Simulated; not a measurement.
Pu, 94 electrons, occupied as [Rn] 5f6 6d1 7s1 (not the ground configuration). Calculated with a radial shooting solver on a logarithmic mesh with Libxc functionals: scalar-relativistic Kohn-Sham, r2SCAN, spin-polarised, spherical densities, finite nucleus; open shells are filled with parallel spins first (spin-orbit coupling, left out, can overturn this in heavy ions); meta-GGA in the generalised Kohn-Sham scheme; Fermi nuclear charge, rms radius 5.8948 fm.

Unscreened Slater integrals over Kohn-Sham orbitals (cm^-1). They are taken over the spin-up orbitals.

integral    value
F0(6d,6d)   55060
F2(6d,6d)   26746
F4(6d,6d)   17046
F0(6d,5f)   72052
F2(6d,5f)   20908
F4(6d,5f)   10843
G1(6d,5f)   14032
G3(6d,5f)  9548.7
G5(6d,5f)  6936.9
F0(6d,7s)   50462
G2(6d,7s)   21445
F0(6d,6p)   70313
F2(6d,6p)   27968
G1(6d,6p)   27737
G3(6d,6p)   17067
F0(5f,5f)  143640
F2(5f,5f)   69064
F4(5f,5f)   44392
F6(5f,5f)   32348
F0(5f,7s)   60528
G3(5f,7s)  4039.6
F0(5f,6p)  121710
F2(5f,6p)   55048
G2(5f,6p)   39346
G4(5f,6p)   28341
F0(7s,7s)   47883
F0(7s,6p)   59440
G1(7s,6p)  5299.8
F0(6p,6p)  111380
F2(6p,6p)   60504

Derived for the open shells (J is the average intra-shell exchange parameter used in DFT+U). 5f: F4/F2 = 0.643, F6/F2 = 0.468, J = (286 F2 + 195 F4 + 250 F6)/6435 = 5671 cm^-1. 6d: Racah B = F2/49 - 5 F4/441 = 352.6 cm^-1, C = 35 F4/441 = 1353 cm^-1, C/B = 3.84, F4/F2 = 0.637, J = (F2 + F4)/14 = 3128 cm^-1.

The run behind this needed 0.43 s (wall time) on one thread (processor not recorded).
